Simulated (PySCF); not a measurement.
Species: W(N2)(CO)5, C₅N₂O₅W (singlet state).
Structure used (PBE0-D3(BJ)/def2-SVP), in Å, numbered top down from 1:
```xyz
13
C5N2O5W angstrom
W      0.006   -0.005    0.006
N     -0.018   -0.017    2.153
N     -0.034   -0.021    3.261
C      0.023    0.008   -2.013
O      0.029    0.017   -3.159
C      2.076    0.002    0.006
O      3.219    0.007   -0.019
C     -2.063   -0.009   -0.031
O     -3.205   -0.010   -0.075
C      0.001    2.064    0.000
O     -0.005    3.206   -0.027
C      0.004   -2.076   -0.021
O     -0.001   -3.218   -0.059
```

Computed at PBE0/pcSseg-1 (def2-TZVP on W) (PySCF, non-relativistic but for the core potentials past Kr), with Q(14N) = 0.02044 b, Q(17O) = −0.0256 b: N2, 14N (I = 1): χzz = -3.796 MHz, η = 0.000; N3, 14N (I = 1): χzz = -4.675 MHz, η = 0.001; O5, 17O (I = 5/2): χzz = 1.067 MHz, η = 0.006; O7, 17O (I = 5/2): χzz = 1.675 MHz, η = 0.017.

**Question.** Find the zero-field quadrupole resonance frequencies of 14N at N2.

**Answer.** From ν± = (3/4)|χ|(1 ± η/3) and ν0 = |χ|η/2: ν+ 2.847 MHz, ν− 2.847 MHz (nitrogen bonded to N and W).

**Question.** Where would the pure quadrupole (NQR) lines of 14N at N3 fall for the rigid, isolated species?

**Answer.** From ν± = (3/4)|χ|(1 ± η/3) and ν0 = |χ|η/2: ν+ 3.507 MHz, ν− 3.505 MHz, ν0 0.001 MHz (nitrogen bonded to N).

**Question.** Where would the pure quadrupole (NQR) lines of 17O at O5 fall for the rigid, isolated species?

**Answer.** From the eigenvalues of H = χ/[4I(2I − 1)] × [3Iz² − I(I + 1) + η(Ix² − Iy²)], steps between neighbouring levels, labelled as for η = 0: ±1/2↔±3/2 0.160 MHz, ±3/2↔±5/2 0.320 MHz (oxygen bonded to C).

**Question.** Where would the pure quadrupole (NQR) lines of 17O at O7 fall for the rigid, isolated species?

**Answer.** From the eigenvalues of H = χ/[4I(2I − 1)] × [3Iz² − I(I + 1) + η(Ix² − Iy²)], steps between neighbouring levels, labelled as for η = 0: ±1/2↔±3/2 0.251 MHz, ±3/2↔±5/2 0.502 MHz (oxygen bonded to C).

In a crystal, neighbours and librations shift these lines. Atoms past krypton carry effective core potentials; spin–orbit coupling is left out. The basis is small and wasn't made for field gradients, so the couplings can be 20 % off.

Timing: the PBE0/pcSseg-1 W:def2-TZVP NMR shielding run behind this (13 atoms in its input) needed 65 s on one thread of Arm Neoverse V2, with a peak memory of 1.3 GiB. The host was shared with other jobs.
